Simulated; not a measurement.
A set of 12 reactions (hydrogenolysis), with CCSD(T)/CBS values in kJ/mol:

```tsv
reaction	ΔE
`OC1(F)COC1` + H₂ → `OC1COC1` + H–F	-71.0
`CC[BH][AlH][CH3]` + H₂ → `CC[BH][AlH2]` + CH₄	-31.6
`F[CH](F)[GaH2]` + H₂ → `[GaH3]` + `FCF`	-56.7
`O/C=C/[SiH3]` + H₂ → `C=C[SiH3]` + H₂O	-70.3
`C[CH]1[AlH][AlH]1` + H₂ → `[CH2]1[AlH][AlH]1` + CH₄	-80.3
`[OH][Mg][O][SiH3]` + H₂ → `[MgH][O][SiH3]` + H₂O	97.5
`O[CH2][SnH2][SH]` + H₂ → `[SH][SnH3]` + CH₃OH	-36.6
`CN(C)B(F)F` + H₂ → `CN(C)BF` + H–F	110.5
`FCN[SiH2]F` + H₂ → `FCN[SiH3]` + H–F	131.8
`BC(C)O[SiH3]` + H₂ → `BCO[SiH3]` + CH₄	-64.1
`CCC(C)CC(C)C` + H₂ → `CCCC(C)CC` + CH₄	-62.1
`COCC(=N)O` + H₂ → `COCC=N` + H₂O	-18.1
```

Isolated molecules relaxed with PBE0-D4/def2-TZVP; ΔE leaves out vibrations. CCSD(T)/CBS adds triple-zeta CCSD(T) − MP2 to the extrapolated MP2 energy (def2 sets, frozen cores). This one scheme is used for every species. DFT in def2-TZVPP. B3LYP here is the variant with VWN-RPA as its local correlation; programs differ in this. def2 core potentials past Kr. For Ga, Mg, Sn outer-core shells are correlated without core-valence functions, which leaves a few kJ/mol of doubt a bond. Scalar relativity is left out up to krypton. Each species was taken in one conformer, which may not be the lowest.

Q: Give the mean, mean absolute and largest difference (level minus CCSD(T)/CBS, kJ/mol) for: PBE-D4, r2SCAN-D4, PBE0-D4, B3LYP-D4, ωB97M-V, B2PLYP, PBE0, MP2/def2-TZVPP, SCS-MP2/def2-TZVPP, CCSD/def2-TZVPP, CCSD(T)/def2-TZVPP, HF/def2-QZVPP, SCS-MP2/def2-QZVPP, HF/CBS(def2). (Best estimate.)

A: The calculation gave: 
```csv
level,mean,mean absolute,largest
PBE-D4,4.5,8.1,22.0
r2SCAN-D4,6.6,7.9,22.1
PBE0-D4,-0.1,6.8,-14.2
B3LYP-D4,1.5,6.2,12.4
ωB97M-V,1.8,6.2,13.6
B2PLYP,-1.8,6.7,-12.0
PBE0,-3.6,8.7,-14.8
MP2/def2-TZVPP,3.0,3.8,7.3
SCS-MP2/def2-TZVPP,-0.5,3.1,-7.4
CCSD/def2-TZVPP,-4.8,5.5,-14.5
CCSD(T)/def2-TZVPP,-0.8,3.4,-6.9
HF/def2-QZVPP,-16.3,19.2,-47.8
SCS-MP2/def2-QZVPP,-0.2,2.4,6.4
HF/CBS(def2),-16.3,19.2,-47.8
```

The largest T1 diagnostic in the set is 0.014, for `[CH2]1[AlH][AlH]1` (customary mark 0.02).

CCSD(T)/CBS is a level of theory with its own doubt, and the functionals carry their triple-zeta basis error, so these figures describe this set and don't rank the functionals.

Wall times of runs on species here (2 to 26 atoms): PBE-D4/def2-TZVPP single point (30 runs), 0.1 to 4.1 s each on 2 to 6 threads, plus one NVIDIA H100 GPU for 2 of the runs; r2SCAN-D4/def2-TZVPP single point (30 runs), 0.2 to 7.5 s each on 2 to 6 threads, plus one NVIDIA H100 GPU for 2 of the runs; MP2/def2-QZVPP single point (23 runs), 4.4 to 42 s each on 2 to 6 threads, plus one NVIDIA H100 GPU for 2 of the runs; PBE0-D4/def2-TZVP vibrational analysis (22 runs), 0.15 s to 4 min each on 2 to 4 threads. They ran on various AMD EPYC, Arm Neoverse and Intel Xeon processors (where recorded). Some hosts and some GPUs were shared with other jobs. The program was a development build.
